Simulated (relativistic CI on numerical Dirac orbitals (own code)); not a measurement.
## Sensitivity of the levels of Th29+ to α and to the nuclear radius

Computed by Dirac-Coulomb-Breit CI, orbitals from a KLI potential per configuration, derivatives by finite differences, unscaled Slater integrals, QED left out (own radial code, finite nucleus).

Configuration list (outside the closed core [Kr] 4d10): 4f¹⁴5s, 4f¹⁴5p, 4f¹³5s², 4f¹⁴5d, 4f¹²5s5p², 4f¹⁴5f, 4f¹³5s5p, 4f¹³5p². Levels of other configurations are missing.

With x = (α/α₀)² − 1 an excitation energy changes as ω = ω₀ + qx; K = 2q/ω₀ is the relative enhancement. Terms are leading LS components, so labels can repeat. The field-shift factor is F = δν/δ⟨r²⟩ for the transition from the lowest level.

Lowest level 4f¹⁴5s ²S1/2.

| Level | ω₀ (cm⁻¹) | q (cm⁻¹) | F (GHz/fm²) |
| --- | --- | --- | --- |
| 4f¹⁴5p ²P°1/2 | 523021 | 117800 | -2510 |
| 4f¹³5s² ²F°7/2 | 1006773 | -1.142e+06 | 2910 |
| 4f¹⁴5p ²P°3/2 | 1028016 | 811000 | -2790 |
| 4f¹³5s² ²F°5/2 | 1085284 | -1.07e+06 | 2920 |
| 4f¹³5s5p ⁴D7/2 | 1467132 | -1.036e+06 | 413 |
| 4f¹³5s5p ²G7/2 | 1505841 | -1.018e+06 | 398 |
| 4f¹³5s5p ⁴G9/2 | 1507459 | -1.024e+06 | 404 |
| 4f¹³5s5p ²D5/2 | 1511411 | -1.022e+06 | 399 |
| 4f¹³5s5p ⁴G5/2 | 1547827 | -964000 | 419 |
| 4f¹³5s5p ²G7/2 | 1588019 | -951300 | 406 |
| 4f¹³5s5p ²D5/2 | 1588404 | -944600 | 405 |
| 4f¹³5s5p ⁴F3/2 | 1593312 | -947700 | 408 |
| 4f¹⁴5d ²D3/2 | 1838755 | 847000 | -2780 |

At this charge energies of transitions that change n are usually good to better than 1 %, and those within a shell (Δn = 0) to a few per cent.

(1) Which transition from the lowest level has the largest |K|?

Answers

(1) 4f¹³5s² ²F°7/2 at 1006773 cm⁻¹, K = -2.27.
